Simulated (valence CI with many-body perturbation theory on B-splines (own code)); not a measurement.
# Forbidden lines of Ds79+

Computed by relativistic CI+MBPT: three valence electrons over a frozen Dirac-Fock core [Ar] 3d10, a basis of 11 s, 11 p, 10 d, 8 f, 5 g, 2 h functions for each j, with the one-electron correlation potential Σ1 (screened to all orders), the two-electron term Σ2, the three-electron term Σ3, Breit, model QED; selected single and double excitations, second order for the rest, scaled by the run's own slope (own B-spline code, finite nucleus).

No measured spectrum was set against this ion. As an estimate, large intervals hold to a few tenths of a per cent, small ones and those within an open d or f shell to about a per cent.

Lines 1 to 15 of 15 in falling wavelength, among levels below 3166.0 eV, chosen from the decays that carry over 1 % of a level's rate. Wavelengths and rates use the calculated energies. Electric multipoles are in the length gauge, E1 and E2 with the static RPA response of the core. Weak lines are less certain than strong ones. Lines between different terms over intervals too small for the method are left out, as are lines whose strength nearly cancels. The highest levels of a list are the least certain.

Levels are named by their leading jj configuration (3d3/2^4 stands for four electrons in 3d with j = 3/2), which in mixed levels can hold well under half, so a name can repeat and another be missing. Letters in brackets count levels of one name in rising energy.

| λ vac (nm) | Upper | Lower | Type | A (s⁻¹) | Branch % |
| --- | --- | --- | --- | --- | --- |
| 1.501 | (4s 4p3/2 4d5/2) J=9/2 | (4s 4p1/2 4d5/2) J=5/2 [b] | E2 | 6.07e+07 | 1.3 |
| 1.483 | (4s 4p3/2 4d5/2) J=9/2 | (4s 4p1/2 4d5/2) J=7/2 | M1 | 2.54e+09 | 53.2 |
| 1.483 | (4s 4p3/2 4d5/2) J=9/2 | (4s 4p1/2 4d5/2) J=7/2 | E2 | 3.29e+08 | 6.9 |
| 1.461 | (4s 4p3/2 4d5/2) J=9/2 | (4s 4p1/2 4d5/2) J=5/2 [a] | E2 | 6.36e+08 | 13.4 |
| 1.448 | (4s 4p1/2 4p3/2) J=5/2 | (4s 4p1/2^2) J=1/2 | E2 | 8.68e+08 | 1.7 |
| 1.431 | (4s^2 4p3/2) J=3/2 | (4s^2 4p1/2) J=1/2 | M1 | 2.59e+09 | 31.2 |
| 1.431 | (4s^2 4p3/2) J=3/2 | (4s^2 4p1/2) J=1/2 | E2 | 1.11e+09 | 13.4 |
| 0.9344 | (4p1/2 4d3/2 4f5/2) J=9/2 | (4s 4p1/2 4f5/2) J=7/2 | E2 | 3.25e+09 | 1.5 |
| 0.9249 | (4p1/2 4d3/2 4f5/2) J=9/2 | (4s 4p1/2 4f5/2) J=5/2 [a] | E2 | 6.29e+09 | 2.8 |
| 0.9212 | (4s 4p1/2 4d3/2) J=5/2 | (4s^2 4p1/2) J=1/2 | E2 | 7.57e+09 | 5.6 |
| 0.9123 | (4p1/2^2 4d3/2) J=3/2 | (4s 4p1/2^2) J=1/2 | E2 | 1.22e+10 | 3.0 |
| 0.8128 | (4s 4p1/2 4d5/2) J=5/2 [b] | (4s^2 4p1/2) J=1/2 | E2 | 2.12e+10 | 1.1 |
| 0.7674 | (4s 4p1/2 4f5/2) J=5/2 [b] | (4s 4p1/2^2) J=1/2 | E2 | 2.12e+10 | 1.5 |
| 0.7670 | (4s 4p1/2 4f5/2) J=3/2 | (4s 4p1/2^2) J=1/2 | E2 | 2.11e+10 | 1.2 |
| 0.7649 | (4s^2 4f5/2) J=5/2 | (4s^2 4p1/2) J=1/2 | E2 | 2.09e+10 | 1.6 |

Time and hardware: the run behind this took 1.8 min on one thread of Arm Neoverse V1. The host was shared with other jobs.
